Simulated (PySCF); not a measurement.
Members of one series of related molecules.

All values: PBE0/pcSseg-1 (PySCF) at PBE0-D3(BJ)/def2-SVP geometries, gas phase, one conformer each.

Task: Rank by LUMO energy, lowest first.
A. `C[N+]1(C)[BH2-]C[C@@H](F)C1`
B. `C=CC[C@@H]1C[BH2-][N+](C)(C)C1`
C. `C/N=C/[C@H]1C[BH2-][N+](C)(C)C1`
D. `C1[N+]([BH2-]C[C@@H]1C(=S)C)(C)C`
E. `C[N+]1(C)[BH2-]C[C@H](C2CC2)C1`

Result: D (-1.76 eV), C (0.11 eV), B (0.27 eV), A (0.77 eV), E (1.02 eV).

Task: Rank by HOMO–LUMO gap, highest first.
A. `C=CC[C@@H]1C[BH2-][N+](C)(C)C1`
B. `CC(=S)[C@H]1C[BH2-][N+](C)(C)C1`
C. `C[N+]1(C)[BH2-]C[C@H](C2CC2)C1`
D. `C[N+]1(C)[BH2-]C[C@H](N([SiH3])[SiH3])C1`
E. `C/N=C/[C@H]1C[BH2-][N+](C)(C)C1`

Result: C (8.20 eV), A (7.48 eV), D (7.31 eV), E (7.19 eV), B (4.36 eV).

Task: Rank by the lowest IAO charge on any atom, lowest value first.
A. `CC(C)[C@H]1C[BH2-][N+](C)(C)C1`
B. `C[N+]1(C)[BH2-]C[C@H](N([SiH3])[SiH3])C1`
C. `CC(=S)[C@H]1C[BH2-][N+](C)(C)C1`
D. `C/N=C/[C@H]1C[BH2-][N+](C)(C)C1`

Result: B (-0.765 e), C (-0.430 e), A (-0.410 e), D (-0.386 e).

All values together:

| SMILES | formula | μ (D) | HOMO (eV) | LUMO (eV) | lowest IAO charge (e) | highest IAO charge (e) | lowest Hirshfeld charge (e) | highest Hirshfeld charge (e) |
| --- | --- | --- | --- | --- | --- | --- | --- | --- |
| CCC[C@H]1C[BH2-][N+](C)(C)C1 | C8H20BN | 4.31 | -7.16 | 1.02 | -0.407 (C) | +0.162 (H) | -0.153 (C) | +0.060 (H) |
| C[N+]1(C)[BH2-]C[C@@H](F)C1 | C5H13BFN | 5.00 | -7.50 | 0.77 | -0.416 (C) | +0.188 (C) | -0.165 (C) | +0.062 (C/H) |
| C[N+]1(C)[BH2-]C[C@H](N([SiH3])[SiH3])C1 | C5H19BN2Si2 | 4.21 | -6.92 | 0.39 | -0.765 (N) | +0.713 (Si) | -0.256 (N) | +0.335 (Si) |
| C=CC[C@@H]1C[BH2-][N+](C)(C)C1 | C8H18BN | 4.20 | -7.21 | 0.27 | -0.391 (C) | +0.162 (H) | -0.153 (C) | +0.060 (H) |
| CC(=S)[C@H]1C[BH2-][N+](C)(C)C1 | C7H16BNS | 5.29 | -6.11 | -1.76 | -0.430 (C) | +0.168 (H) | -0.145 (S/C) | +0.063 (C/H) |
| CC(C)[C@H]1C[BH2-][N+](C)(C)C1 | C8H20BN | 4.27 | -7.19 | 0.99 | -0.410 (C) | +0.162 (H) | -0.153 (C) | +0.060 (H) |
| C/N=C/[C@H]1C[BH2-][N+](C)(C)C1 | C7H17BN2 | 3.90 | -7.08 | 0.11 | -0.386 (C) | +0.163 (H) | -0.156 (N) | +0.061 (H) |
| C[N+]1(C)[BH2-]C[C@H](C2CC2)C1 | C8H18BN | 4.32 | -7.17 | 1.02 | -0.385 (C) | +0.161 (H) | -0.154 (C) | +0.060 (H) |

Conformers: `[CH3:1][CH2:2][CH2:3][C@H:4]1[CH2:5][BH2-:6][N+:7]([CH3:8])([CH3:9])[CH2:10]1` with C1–C2–C3–C4 180°, C2–C3–C4–C5 64°, C3–C4–C5–B6 147°, C4–C5–B6–N7 0°, C5–B6–N7–C8 94°, B6–N7–C10–C4 41°; `[CH3:1][N+:2]1([CH3:3])[BH2-:4][CH2:5][C@@H:6]([F:7])[CH2:8]1` with C1–N2–B4–C5 -82°, N2–B4–C5–C6 -17°, B4–C5–C6–F7 -126°, C5–C6–C8–N2 32°; `[CH3:1][N+:2]1([CH3:3])[BH2-:4][CH2:5][C@H:6]([N:7]([SiH3:8])[SiH3:9])[CH2:10]1` with C5–C6–N7–Si8 -30°, C1–N2–B4–C5 -120°, N2–B4–C5–C6 -26°, B4–C5–C6–N7 167°, C5–C6–C10–N2 -45°; `[CH2:1]=[CH:2][CH2:3][C@@H:4]1[CH2:5][BH2-:6][N+:7]([CH3:8])([CH3:9])[CH2:10]1` with C1–C2–C3–C4 110°, C2–C3–C4–C5 179°, C3–C4–C5–B6 -135°, C4–C5–B6–N7 -15°, C5–B6–N7–C8 -83°, B6–N7–C10–C4 -44°; `[CH3:1][C:2](=[S:3])[C@H:4]1[CH2:5][BH2-:6][N+:7]([CH3:8])([CH3:9])[CH2:10]1` with C1–C2–C4–C5 -70°, C2–C4–C5–B6 127°, C4–C5–B6–N7 23°, C5–B6–N7–C8 77°, B6–N7–C10–C4 44°; `[CH3:1][CH:2]([CH3:3])[C@H:4]1[CH2:5][BH2-:6][N+:7]([CH3:8])([CH3:9])[CH2:10]1` with C1–C2–C4–C5 62°, C2–C4–C5–B6 136°, C4–C5–B6–N7 13°, C5–B6–N7–C8 84°, B6–N7–C10–C4 44°; `[CH3:1]/[N:2]=[CH:3]/[C@H:4]1[CH2:5][BH2-:6][N+:7]([CH3:8])([CH3:9])[CH2:10]1` with N2–C3–C4–C5 124°, C3–C4–C5–B6 128°, C4–C5–B6–N7 18°, C5–B6–N7–C8 -157°, B6–N7–C10–C4 44°; `[CH3:1][N+:2]1([CH3:3])[BH2-:4][CH2:5][C@H:6]([CH:7]2[CH2:8][CH2:9]2)[CH2:10]1` with C5–C6–C7–C8 157°, C1–N2–B4–C5 98°, N2–B4–C5–C6 -5°, B4–C5–C6–C7 152°, C6–C7–C8–C9 -109°.

Timing: 8 timed runs behind this (PBE0/pcSseg-1 NMR shielding; inputs of 21 to 30 atoms) took 32 s to 3 min of wall time each (median 57 s), on one thread of various AMD EPYC, Arm Neoverse and Intel Xeon processors. The hosts were shared with other jobs, which can slow a run.
